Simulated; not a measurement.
```yaml
crystal:
  periodic: [true, true, true]
  atoms:
    - {symbol: B, position_ang: [-0.271325, -0.463667, -0.002069]}
    - {symbol: C, position_ang: [1.296364, -0.519959, -0.027555]}
    - {symbol: H, position_ang: [1.635796, -0.477433, 1.034317]}
    - {symbol: H, position_ang: [1.746878, 0.364204, -0.523602]}
    - {symbol: H, position_ang: [1.714506, -1.450073, -0.458162]}
    - {symbol: C, position_ang: [-1.089948, 0.874329, 0.027605]}
    - {symbol: H, position_ang: [-1.205989, 1.202134, -1.032406]}
    - {symbol: H, position_ang: [-0.545201, 1.695159, 0.537964]}
    - {symbol: H, position_ang: [-2.110311, 0.779281, 0.446026]}
    - {symbol: Cl, position_ang: [-1.170768, -2.003976, -0.002118]}
basis:
  gaussian: {orbitals: 6-31G, fitting: {mean_field: def2-universal-jkfit}}
total_charge: 1
magnetization: {spin_polarized: true, initial_magnetization: 1}
hamiltonian: {xc: {name: PBE0-DH}, pseudopotentials: {relativity: scalar}}
accuracy: high
output: {forces: true}
```

```sh
$ dft run in.yaml --threads 4 --pin off --events-out ev --progress --plain --max-ram 3916MiB
```

It prints (some lines left out):

```
Error: YAML parse error: error: line 2 column 3: crystal: missing field `lattice` (a structure is typed as `lattice` and `atoms`, a molecule's as `atoms` in Å alone, or read from a run's directory, `checkpoint`)
 --> <input>:2:3
1 | crystal:
2 |   periodic: [true, true, true]
3 |   atoms:
4 |     - {symbol: B, position_ang: [-0.271325, -0.463667, -0.002069]}
```

In this input the species is marked periodic without a cell. The program refused the input.

The calculation behind this (10 atoms in its input) lasted 0.05 s of wall time on 4 threads of Arm Neoverse V2. The host was shared with other jobs. The program was a development build.
